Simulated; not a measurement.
Valence configurations of Ts (all share [Rn]). Calculated with a radial shooting solver on a logarithmic mesh with Libxc functionals: Dirac Kohn-Sham, PBE, spin-unpolarised, spherical densities, finite nucleus; open shells are shared between the two j in proportion to 2j + 1; Fermi nuclear charge, rms radius 6.13 fm (estimated from 0.836 A^(1/3) + 0.57 fm). Energies are relative to 5f14 6d10 7s2 7p5; eigenvalues in eV.

| valence | E (eV) | e(5f5/2) | e(5f7/2) | e(6d3/2) | e(6d5/2) | e(7p1/2) |
|---|---|---|---|---|---|---|
| 5f14 6d10 7s2 7p5 | 0.000 | -142.47 | -133.32 | -34.066 | -27.824 | -12.505 |
| 5f14 6d10 7s1.5 7p5.5 | 8.359 | -143.52 | -134.37 | -34.982 | -28.704 | -13.045 |
| 5f13.5 6d10 7s2 7p5.5 | 66.334 | -148.63 | -139.38 | -36.563 | -30.065 | -13.374 |
| 5f14 6d10 7s1 7p6 | 16.851 | -144.55 | -135.40 | -35.878 | -29.564 | -13.570 |
| 5f13 6d10 7s2 7p6 | 135.46 | -154.82 | -145.48 | -39.075 | -32.322 | -14.240 |
| 5f14 6d9 7s2 7p6 | 24.080 | -147.07 | -137.91 | -37.397 | -30.941 | -14.036 |
| 5f14 6d9.5 7s2 7p5.5 | 11.762 | -144.77 | -135.62 | -35.740 | -29.391 | -13.276 |

A standard periodic table (an extrapolation for this element) lists [Rn] 5f14 6d10 7s2 7p5 as the ground configuration; this level of theory agrees among the configurations tried. The energies are those of spherical spin-averaged densities, not of single terms.

Cost: 7 timed runs behind this took 0.22 to 0.25 s of wall time each (median 0.24 s), on one thread (processor not recorded).
